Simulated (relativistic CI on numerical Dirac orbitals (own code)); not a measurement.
# Inner-shell lines of La³⁵⁺

These numbers are calculated, not measured: Dirac-Coulomb-Breit CI, orbitals from a KLI potential per configuration, model QED, unscaled Slater integrals (own radial code, finite nucleus).

Configurations in the expansion (outside the closed core 2s2 2p6 3s2 3p6): 1s2 3d4, 1s 3d4 4p. Levels of other configurations are missing.

The table holds the strongest lines. The upper levels have an inner-shell vacancy. Auger decay, open to those above the ionisation limit, is not computed, and radiative decays to configurations outside the model are missing too. Absolute energies can be off by a few tenths of a per cent, so close lines can change order. LS names give the leading component, which can be well under half, for lower levels too. Brackets number the levels in order of energy.

| E (eV) | Upper | Lower | A (s⁻¹) | gA (s⁻¹) |
| --- | --- | --- | --- | --- |
| 39343.1 | 1s 3d4 4p 3G°_5 [113] | 1s2 3d4 3F_4 [4] | 5.00e+14 | 5.50e+15 |
| 39344.4 | 1s 3d4 4p 5F°_5 [166] | 1s2 3d4 5D_4 [7] | 3.02e+14 | 3.32e+15 |
| 39344.6 | 1s 3d4 4p 3H°_5 [195] | 1s2 3d4 3H_5 [10] | 3.85e+14 | 4.23e+15 |
| 39344.9 | 1s 3d4 4p 3H°_6 [206] | 1s2 3d4 3H_6 [11] | 3.54e+14 | 4.60e+15 |
| 39344.9 | 1s 3d4 4p 3H°_4 [186] | 1s2 3d4 3G_3 [9] | 4.66e+14 | 4.19e+15 |
| 39344.9 | 1s 3d4 4p 3H°_4 [123] | 1s2 3d4 3F_4 [4] | 3.82e+14 | 3.44e+15 |
| 39345.1 | 1s 3d4 4p 3I°_7 [207] | 1s2 3d4 3H_6 [11] | 4.84e+14 | 7.25e+15 |
| 39345.1 | 1s 3d4 4p 3I°_6 [199] | 1s2 3d4 3H_5 [10] | 4.07e+14 | 5.29e+15 |
| 39345.4 | 1s 3d4 4p 3H°_5 [225] | 1s2 3d4 3G_4 [13] | 4.55e+14 | 5.01e+15 |
| 39345.5 | 1s 3d4 4p 3G°_5 [264] | 1s2 3d4 3F_4 [16] | 4.95e+14 | 5.45e+15 |
| 39346.2 | 1s 3d4 4p 3G°_4 [282] | 1s2 3d4 3F_3 [18] | 3.67e+14 | 3.30e+15 |
| 39346.8 | 1s 3d4 4p 3H°_6 [302] | 1s2 3d4 1I_6 [20] | 3.39e+14 | 4.40e+15 |
| 39346.9 | 1s 3d4 4p 1K°_7 [304] | 1s2 3d4 1I_6 [20] | 4.75e+14 | 7.12e+15 |
| 39347.2 | 1s 3d4 4p 1G°_4 [339] | 1s2 3d4 1F_3 [26] | 4.69e+14 | 4.23e+15 |
| 39347.5 | 1s 3d4 4p 3G°_5 [303] | 1s2 3d4 3G_5 [19] | 3.05e+14 | 3.36e+15 |
| 39347.5 | 1s 3d4 4p 3G°_5 [379] | 1s2 3d4 3F_4 [32] | 4.47e+14 | 4.92e+15 |
| 39347.9 | 1s 3d4 4p 1H°_5 [359] | 1s2 3d4 1G_4 [28] | 4.82e+14 | 5.30e+15 |
| 39348.8 | 1s 3d4 4p 1F°_3 [390] | 1s2 3d4 1D_2 [33] | 4.82e+14 | 3.38e+15 |
| 39349.1 | 1s 3d4 4p 3G°_5 [315] | 1s2 3d4 1I_6 [20] | 3.91e+14 | 4.30e+15 |
| 39349.5 | 1s 3d4 4p 3F°_4 [384] | 1s2 3d4 3F_4 [32] | 4.38e+14 | 3.94e+15 |

The calculation behind this took 0.52 s on one thread (processor not recorded).
